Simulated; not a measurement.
# Redistribution: C3H7Cl + C4H9I → C3H7I + C4H9Cl

Species: C3H7Cl (2-chloropropane) `CC(C)Cl`, singlet; C4H9I (tert-butyl iodide) `CC(C)(C)I`, singlet; C3H7I (2-iodopropane) `CC(C)I`, singlet; C4H9Cl (2-chloro-2-methylpropane) `CC(C)(C)Cl`, singlet. The partners trade Cl for I; both sit on C, so the bond types are kept.

Shapes, held fixed at every level: PBE0-D4/def2-TZVP. Programs: an electronic-structure code. The zero-point and thermal change to 298 K, harmonic and unscaled (PBE0-D4/def2-TZVP), is -0.3 kJ/mol.

**What was measured.** Tabulated heats of formation (CRC Handbook of Chemistry and Physics): C3H7Cl -144.9; C4H9I -72.1; C3H7I -40.3; C4H9Cl -182.2 kJ/mol, which give ΔH(298 K) = -5.5 kJ/mol.

```csv
level,kind,ΔH (kJ/mol),computed − measured
HF/def2-TZVPP,Hartree–Fock,-5.5,0.0
PBE-D4/def2-TZVPP,GGA,-2.6,+2.9
B3LYP-D4/def2-TZVPP,global hybrid,-2.9,+2.6
BHLYP-D4/def2-TZVPP,global hybrid,-3.1,+2.4
CCSD/def2-SVP,coupled cluster or CI,-4.7,+0.8
CCSD/def2-TZVPP,coupled cluster or CI,-3.1,+2.4
CCSD(T)/def2-TZVPP,coupled cluster or CI,-2.6,+2.9
```

All levels lie within 4 kJ/mol, near the uncertainty of the heats themselves, so they can't be ranked here. The heats of C3H7Cl, C4H9I, C3H7I, C4H9Cl come from older tables and can be uncertain by 10 kJ/mol or more. For atoms past krypton def2 sets carry core potentials with scalar relativity. Outer-core shells of I are correlated, in sets that cover them unevenly.

Timing: 24 timed runs behind this (inputs of 11 to 14 atoms) took 2 s to 6.8 min of wall time each (median 4.8 s), on 2 to 4 threads of various AMD EPYC, Arm Neoverse and Intel Xeon processors, plus one NVIDIA H100 GPU for 6 of the runs. The hosts and some GPUs were shared with other jobs. The program was a development build.
